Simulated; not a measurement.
Consider the formal exchange of groups at the Al–Si bond: `O[SiH2][AlH][SiH3]` + `CCC=S` → `C[CH2][AlH][SiH3]` + `O[SiH2]C=S`.

Gas-phase electronic energies from the program, PBE0-D4/def2-TZVP geometries. CCSD(T)/CBS is the MP2 limit (def2-TZVPP, def2-QZVPP) plus CCSD(T) − MP2 in def2-TZVPP, frozen cores. DFT in def2-TZVPP. One conformer a species, not always the lowest.

| species | PBE0-D4 energy (Eh) |
| --- | --- |
| `O[SiH2][AlH][SiH3]` | -900.48495 |
| `CCC=S` | -515.87320 |
| `C[CH2][AlH][SiH3]` | -613.24104 |
| `O[SiH2]C=S` | -803.12116 |

Task: Work out ΔE.

Result: ΔE = (-613.24104) + (-803.12116) − (-900.48495) − (-515.87320) = -0.00405 Eh = -10.6 kJ/mol. CCSD(T)/CBS gives -21.5 kJ/mol.

Largest T1 diagnostic among the species: 0.015.

In def2-TZVPP, CCSD(T) changes the Hartree–Fock value by −7.7 kJ/mol (the triples alone add −1.2 kJ/mol) and MP2 changes it by −14.4 kJ/mol. The D4 term adds −3.7 kJ/mol with B3LYP and −1.8 kJ/mol with PBE0; it sums over pairs of atoms, weighted by their polarisabilities, and B3LYP, whose exchange is more repulsive, gets the larger term.

B3LYP here is the variant with VWN-RPA as its local correlation; programs differ in this.

Wall-clock times of runs on species here (8 to 13 atoms): PBE0-D4/def2-TZVPP single point (4 runs), 3 to 5.5 s each on 2 to 4 threads; PBE0-D4/def2-TZVP vibrational analysis (2 runs), 2.2 to 2.3 min each on 2 threads. They ran on various AMD EPYC and Arm Neoverse processors. The hosts were shared, so the times are rough. The program was a development build.
